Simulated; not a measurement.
Reaction (ligand exchange at the Si–C bond): `C=C([SiH3])Br` + `OC(F)(F)F` → `FC(F)(F)O[SiH3]` + `C=CBr`

Gas-phase electronic energies from the program, PBE0-D4/def2-TZVP geometries. CBS: MP2 limit from def2 TZ/QZ plus the TZ coupled-cluster correction, frozen cores. DFT in def2-TZVPP. B3LYP here is the variant with VWN-RPA as its local correlation; programs differ in this. For Br outer-core shells are correlated without core-valence functions, which leaves a few kJ/mol of doubt a bond. Scalar relativity is left out up to krypton. One conformer a species, not always the lowest.

| level | ΔE (kJ/mol) | difference from CCSD(T)/CBS |
| --- | --- | --- |
| PBE-D4 | -66.3 | 11.2 |
| r2SCAN-D4 | -77.0 | 0.5 |
| PBE0-D4 | -70.3 | 7.2 |
| ωB97X-V | -80.6 | -3.1 |
| ωB97M-V | -79.3 | -1.8 |
| PBE | -68.7 | 8.8 |
| r2SCAN | -77.5 | 0.0 |
| PBE0 | -72.4 | 5.1 |
| B3LYP | -84.2 | -6.7 |
| HF/def2-TZVPP | -96.7 | -19.2 |
| MP2/def2-TZVPP | -76.7 | 0.8 |
| SCS-MP2/def2-TZVPP | -81.4 | -3.9 |
| CCSD(T)/def2-TZVPP | -77.5 | 0.0 |
| HF/def2-QZVPP | -98.3 | -20.8 |
| SCS-MP2/def2-QZVPP | -81.8 | -4.3 |
| HF/CBS(def2) | -98.6 | -21.1 |
| CCSD(T)/CBS | -77.5 | 0 |

Largest T1 diagnostic among the species: 0.012.

From PBE to PBE0 (25 % exact exchange), in def2-TZVPP and without D4, ΔE moves by −3.7 kJ/mol. The D4 term adds +4.1 kJ/mol with B3LYP and +2.1 kJ/mol with PBE0; it sums over pairs of atoms, weighted by their polarisabilities, and B3LYP, whose exchange is more repulsive, gets the larger term.

CCSD(T)/CBS has its own doubt, a few kJ/mol and more with outer-core shells, so smaller differences from it don't rank the levels.

Wall times of runs on species here (6 to 9 atoms): PBE-D4/def2-TZVPP single point (4 runs), 0.9 to 2.4 s each; B97M-V/def2-TZVPP single point (3 runs), 3 to 8 s each; MP2/def2-QZVPP single point (4 runs), 6 to 19 s each; PBE0-D4/def2-TZVP vibrational analysis (3 runs), 29 s to 2.3 min each. They ran on 2 to 4 threads of Arm Neoverse V1 or Arm Neoverse V2 (where recorded). Some hosts were shared, so the times are rough. The program was a development build.
